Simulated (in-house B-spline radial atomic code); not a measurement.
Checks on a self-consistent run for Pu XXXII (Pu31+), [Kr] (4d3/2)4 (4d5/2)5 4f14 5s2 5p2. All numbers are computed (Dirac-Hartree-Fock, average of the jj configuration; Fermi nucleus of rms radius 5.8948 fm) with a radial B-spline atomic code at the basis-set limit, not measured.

| orbital | q | ε (Eh) | <1/r> | <r²> | small-component weight |
| --- | --- | --- | --- | --- | --- |
| 1s1/2 | 2 | -4543.88941 | 127.252 | 0.000246452 | 0.13384 |
| 2s1/2 | 2 | -890.79927 | 32.3519 | 0.00361219 | 0.031722 |
| 2p1/2 | 2 | -860.02317 | 32.2789 | 0.00248219 | 0.03185 |
| 2p3/2 | 4 | -703.10063 | 23.3624 | 0.00363942 | 0.026715 |
| 3s1/2 | 2 | -254.48522 | 11.7764 | 0.0232772 | 0.010976 |
| 3p1/2 | 2 | -240.51053 | 11.673 | 0.0208987 | 0.010922 |
| 3p3/2 | 4 | -203.64680 | 9.32181 | 0.0268986 | 0.0094338 |
| 3d3/2 | 4 | -181.84483 | 9.20409 | 0.020169 | 0.0092859 |
| 3d5/2 | 6 | -174.44458 | 8.73079 | 0.0218211 | 0.0088992 |
| 4s1/2 | 2 | -90.88924 | 5.08402 | 0.1057 | 0.0040628 |
| 4p1/2 | 2 | -84.50881 | 4.97074 | 0.105191 | 0.003957 |
| 4p3/2 | 4 | -74.31983 | 4.19682 | 0.129389 | 0.0034414 |
| 4d3/2 | 4 | -64.26389 | 4.0311 | 0.126338 | 0.0032416 |
| 4d5/2 | 5 | -62.36559 | 3.87669 | 0.133745 | 0.003121 |
| 4f5/2 | 6 | -49.08355 | 3.63393 | 0.120641 | 0.0027811 |
| 4f7/2 | 8 | -48.49097 | 3.57513 | 0.123975 | 0.0027283 |
| 5s1/2 | 2 | -42.07978 | 2.47557 | 0.388213 | 0.001594 |
| 5p1/2 | 0.66667 | -39.46200 | 2.40414 | 0.404287 | 0.0015395 |
| 5p3/2 | 1.3333 | -36.33865 | 2.12711 | 0.474996 | 0.0013801 |

Electron-electron repulsion V_ee = 8164.1690 hartree.

What total energy follows from the eigenvalues?

The eigenvalues count the repulsion twice, so E = Σqε - V_ee = -21038.759 - 8164.169 = -29202.928 hartree; the run printed -29202.928.

Does the Dirac virial theorem hold?

For a point nucleus E = -2c²Σq·w, with w the small-component weight. Here Σq·w = 0.7767 and c = 137.0360, so the ratio E/(-2c²Σq·w) is 1.001091; the finite nucleus accounts for the departure from 1.

What diamagnetic shielding (Lamb formula) and susceptibility (Langevin formula) do the radii give?

σ = (α²/3)Σq<1/r> = 782.801/(3·137.036²) = 13895 ppm, and χ = -0.79199×10⁻⁶·Σq<r²> = -4.707×10⁻⁶ cm³/mol with Σq<r²> = 5.9431 bohr². Both are non-relativistic formulas without the paramagnetism of open shells; for so heavy an element the full relativistic shielding is larger by tens of per cent.

Timing: the calculation behind this took 0.58 s (wall time) on one thread (processor not recorded).
